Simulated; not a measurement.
The rutherfordium ion Rf+, configuration [Rn] 5f14 6d1.5 7s0.5 7p1 (fractional occupations, a model configuration). Calculated with a radial shooting solver on a logarithmic mesh with Libxc functionals: scalar-relativistic Kohn-Sham, PBEsol, spin-polarised, spherical densities, finite nucleus; open shells are filled with parallel spins first (spin-orbit coupling, left out, can overturn this in heavy ions); Fermi nuclear charge, rms radius 5.95 fm (estimated from 0.836 A^(1/3) + 0.57 fm).

Unscreened Slater integrals over Kohn-Sham orbitals (hartree). They are taken over the spin-up orbitals.

integral       value
F0(7p,7p)    0.21995
F2(7p,7p)    0.12139
F0(7p,6d)    0.25947
F2(7p,6d)    0.10330
G1(7p,6d)   0.070780
G3(7p,6d)   0.051708
F0(7p,7s)    0.24845
G1(7p,7s)    0.13253
F0(7p,5f)    0.28502
F2(7p,5f)   0.040858
G2(7p,5f)   0.010485
G4(7p,5f)  0.0092934
F0(6d,6d)    0.37546
F2(6d,6d)    0.19477
F4(6d,6d)    0.12770
F0(6d,7s)    0.32839
G2(6d,7s)    0.13411
F0(6d,5f)    0.47852
F2(6d,5f)    0.13208
F4(6d,5f)   0.064918
G1(6d,5f)   0.059944
G3(6d,5f)   0.046885
G5(6d,5f)   0.035837
F0(7s,7s)    0.30177
F0(7s,5f)    0.38301
G3(7s,5f)   0.018722
F0(5f,5f)    0.96562
F2(5f,5f)    0.48033
F4(5f,5f)    0.31489
F6(5f,5f)    0.23182

Derived for the open shells (J is the average intra-shell exchange parameter used in DFT+U). 6d: Racah B = F2/49 - 5 F4/441 = 0.002527 hartree, C = 35 F4/441 = 0.01014 hartree, C/B = 4.01, F4/F2 = 0.656, J = (F2 + F4)/14 = 0.02303 hartree. 7p: J = F2/5 = 0.02428 hartree.

The run behind this took 0.37 s on one thread (processor not recorded).
